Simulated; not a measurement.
Results of a calculation; reference values are marked as such.
Species: P3+. Configuration: [Ne] 3s2. Level of theory: scalar-relativistic Kohn-Sham, PBE, spin-unpolarised, spherical densities, finite nucleus; Fermi nuclear charge, rms radius 3.1889 fm (a radial shooting solver on a logarithmic mesh with Libxc functionals).

Normalised radial functions P(r) = r R(r), r in bohr:

```
   r/bohr * 2p, o 3p, + 3d (the largest magnitude, 1.39, reaches the edge; | marks zero, & curves that meet)
 0.005434                             &
 0.006963                             &
 0.008923                             &
  0.01134                             &
  0.01454                             &
  0.01863                             &*
  0.02387                             &*
  0.03035                             +o*
  0.03889                             +o*
  0.04983                             +o  *
  0.06335                             + o  *
  0.08118                             +  o    *
    0.104                             +   o      *
   0.1322                             +    o        *
   0.1695                             +     o            *
   0.2172                             |+     o               *
   0.2783                             |+      o                 *
   0.3538                             | +    o                   *
   0.4533                             |  + o                    *
   0.5809                             |o  +                 *
   0.7385                          o  |     +         *
   0.9464                    o        |        +*
    1.213                o            |    *     +
    1.542             o               | *          +
    1.976               o             |*           +
    2.532                   o         *           +
    3.244                       o     *       +
    4.124                           o *    +
    5.285                            o* +
    6.773                             &
```

2p: eigenvalue -163.02 eV, 0 radial nodes, <r> = 0.483 bohr, 90 % of the charge inside 0.807 bohr. 3p (empty): eigenvalue -35.350 eV, 1 radial node at r = 0.628 bohr, <r> = 1.84 bohr, 90 % of the charge inside 2.77 bohr. 3d (empty): eigenvalue -21.825 eV, 0 radial nodes, <r> = 2.22 bohr, 90 % of the charge inside 3.46 bohr.

The calculation behind this needed 1.4 s (wall time) on one thread (processor not recorded).
